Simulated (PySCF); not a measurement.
## Correlation energy of Sb⁺ (antimony, charge +1)

[Kr] 4d10 5s1 5p3, high-spin 5S determinant (an excited configuration). All numbers are calculated (PySCF 2.14, scalar relativity by spin-free X2C-1e, in ANO-RCC-VTZP (7s6p4d2f1g, 68 functions)). Frozen: [Kr] 4d10; 4 electrons correlated.

| level | correlation energy (mhartree) |
| --- | --- |
| CCSD | -19.99 |
| (T) | -0.21 |
| CCSD(T) | -20.20 |

Diagnostics: T1 = 0.0015, D1 = 0.0030, largest double amplitude 0.055.

Q: Is a single reference adequate?

A: Yes, within this model without spin-orbit coupling: T1 lies below 0.03 and no double amplitude reaches 0.07.
